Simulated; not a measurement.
All values below come from frozen-core CCSD(T)/cc-pVTZ // r2SCAN-D4/def2-TZVP run with an electronic-structure code.

Input:
```yaml
crystal:
  periodic: [false, false, false]
  atoms:
    - { symbol: O, position_ang: [-1.582382, 0.041212, 1.169176] }
    - { symbol: Si, position_ang: [-0.55965, -0.10917, -0.082752] }
    - { symbol: O, position_ang: [0.674836, -1.143237, 0.100808] }
    - { symbol: Si, position_ang: [1.917885, 0.065983, -0.128376] }
    - { symbol: H, position_ang: [-1.225384, -0.017164, 2.060866] }
    - { symbol: H, position_ang: [-1.37019, -0.215595, -1.300756] }
    - { symbol: H, position_ang: [1.790223, 0.203098, -1.657568] }
    - { symbol: H, position_ang: [0.354662, 1.174874, -0.161399] }
basis:
  gaussian: { orbitals: cc-pVTZ }
correlation:
  method: ccsd_t
```

Output:

```
WARN dft: RAYON_NUM_THREADS=2 ignored (pool sized by the plan → 2); use --threads N
Functional definition: HF
1081 factors; integrals over basis functions are off by at most 1.3e-3 eV
mean field evaluation 1: about -19861.1671 eV, gradient 4.9e1 eV
mean field evaluation 2: about -19861.4813 eV, gradient 4.9e1 eV
mean field evaluation 4: about -19866.1439 eV, gradient 3.7e0 eV
mean field evaluation 8: about -19866.2145 eV, gradient 3.5e-1 eV
mean field evaluation 16: about -19866.2157 eV, gradient 1.7e-6 eV
mean field -19866.21570534 eV, -730.0699613667 hartree, gradient 1.7e-6 eV, S^2 0.000000; 0 other end points of the search recorded, 0 dependent functions left out
12 core orbitals not correlated
reference -19866.21570534 eV, -730.0699613667 hartree; 12, 12 occupied and 160, 160 virtual orbitals, 1081 factors
second order -19.31034889 eV of doubles, -0.00000000 eV of singles
cycle   1  -19.48263953 eV  change   -1.7e-1 eV  update   1.1e-1
cycle   2  -20.02218845 eV  change   -5.4e-1 eV  update   3.5e-2
cycle   3  -20.15311445 eV  change   -1.3e-1 eV  update   1.9e-2
cycle   4  -20.13362094 eV  change    1.9e-2 eV  update   4.4e-3
cycle   5  -20.13245484 eV  change    1.2e-3 eV  update   2.0e-3
cycle   6  -20.13343147 eV  change   -9.8e-4 eV  update   6.0e-4
cycle   7  -20.13304770 eV  change    3.8e-4 eV  update   2.7e-4
cycle   8  -20.13292831 eV  change    1.2e-4 eV  update   1.0e-4
cycle   9  -20.13299708 eV  change   -6.9e-5 eV  update   4.7e-5
cycle  10  -20.13299837 eV  change   -1.3e-6 eV  update   1.9e-5
perturbative correction -0.76717072 eV, -0.0281930040 hartree
Total energy: -19887.11587444 eV, -730.8380284142 hartree
```

Cost: very roughly 110 core-seconds.
